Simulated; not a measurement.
System: C3H11GaO, net charge 0, singlet state. 
Structure (B3LYP-D3(BJ)/def2-TZVP minimum search):
```
Ga
C 1 1.9911
H 2 1.0915 1 111.42
H 2 1.0915 3 108.40 1 122.96
H 2 1.0933 3 107.56 4 116.02
C 1 2.0028 2 119.38 3 -39.17
H 6 1.0930 1 112.26 2 164.72
H 6 1.0932 7 108.60 1 124.17
H 6 1.0932 7 106.97 8 114.93
C 1 2.0028 2 119.38 3 160.38
H 10 1.0930 1 112.26 2 -164.72
H 10 1.0932 11 108.60 1 -124.17
H 10 1.0932 11 106.97 12 -114.93
O 1 2.2902 2 99.13 3 60.60
H 14 0.9653 1 107.79 2 122.67
H 14 0.9653 15 106.56 1 -115.48
```

Quantity: atomisation energy (electronic, to ground-state atoms), in eV. Correlated levels leave the core frozen unless marked. UHF or UKS for open shells. No spin-orbit coupling. The frozen core is the preceding noble-gas configuration, with the filled d and f shells of earlier blocks. Non-relativistic. The coupled-cluster limit lacks core correlation, which all-electron functionals hold. CBS(X,Y): correlation extrapolated as X^-3; Hartree-Fock from the larger set.

| level | program | atomisation energy (eV) |
|---|---|---|
| PBE0/def2-QZVPP | unnamed code | 58.07 |
| r2SCANh-D4/def2-TZVPD | unnamed code + dftd4 | (withheld) |
| HSE06-D3(BJ)/def2-TZVPD | unnamed code + dftd3 | (withheld) |
| B2PLYP/def2-TZVPD | unnamed code | (withheld) |
| CCSD/cc-pVQZ | unnamed code | 57.23 |
| CCSD(T)/CBS(cc-pVTZ,cc-pVQZ) | unnamed code | 58.42 |

Q: What belongs in the gaps?

A: 
- r2SCANh-D4/def2-TZVPD, atomisation energy (eV): 58.19
- HSE06-D3(BJ)/def2-TZVPD, atomisation energy (eV): 58.22
- B2PLYP/def2-TZVPD, atomisation energy (eV): 57.40
